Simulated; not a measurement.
Q: The californium ion Cf5+, 93 electrons, occupied as [Rn] 5f7 (the NIST ground configuration). Method: scalar-relativistic Kohn-Sham, r2SCAN, spin-polarised, spherical densities, finite nucleus; open shells are filled with parallel spins first (spin-orbit coupling, left out, can overturn this in heavy ions); meta-GGA in the generalised Kohn-Sham scheme; Fermi nuclear charge, rms radius 5.84 fm (estimated from 0.836 A^(1/3) + 0.57 fm); computed with a radial shooting solver on a logarithmic mesh with Libxc functionals. Some entries of the table are withheld. Estimate them.

orbital,occ.,eigenvalue (eV),<r> (bohr),<r^2> (bohr^2)
1s down,1,-135698.3,0.01240,0.0002180
1s up,1,-135698.3,0.01240,0.0002180
2s down,1,-26099.95,0.05198,0.003226
2s up,1,-26099.95,0.05198,0.003226
2p up,3,-21182.66,0.04935,0.002992
2p down,3,-21182.64,0.04935,0.002992
3s up,1,-6788.326,0.1342,0.02067
3s down,1,-6786.805,0.1342,0.02067
3p up,3,-5439.218,0.1400,0.02277
3p down,3,-5437.604,0.1400,0.02277
3d up,5,-4376.510,0.1279,0.01910
3d down,5,-4375.277,0.1279,0.01910
4s up,1,-1849.872,0.2887,0.09403
4s down,1,-1849.189,0.2888,0.09409
4p up,3,-1408.847,0.3135,0.1116
4p down,3,-1408.433,0.3136,0.1116
4d up,5,-1002.166,0.3244,0.1210
4d down,5,-1001.623,0.3244,0.1210
4f up,7,-586.7012,0.3156,0.1159
4f down,7,-585.4651,0.3156,0.1158
5s up,1,-475.2910,0.5917,0.3910
5s down,1,-471.1169,0.5890,0.3876
5p up,3,-335.9308,0.6675,0.4994
5p down,3,-330.1967,0.6642,0.4949
5d up,5,-197.5471,0.7680,0.6682
5d down,5,-190.7617,0.7657,0.6654
6s up,1,(1),1.249,1.737
6s down,1,(2),1.272,1.802
6p up,3,-82.5004,1.494,2.487
6p down,3,-79.2869,1.526,2.592
5f up,7,-68.8272,1.033,1.254
5f down,0,-62.2819,1.057,1.324

A: 
(1) 6s up eigenvalue (eV): -119.5284
(2) 6s down eigenvalue (eV): -114.6059

Timing: the calculation behind this needed 0.3 s of wall time on one thread (processor not recorded).
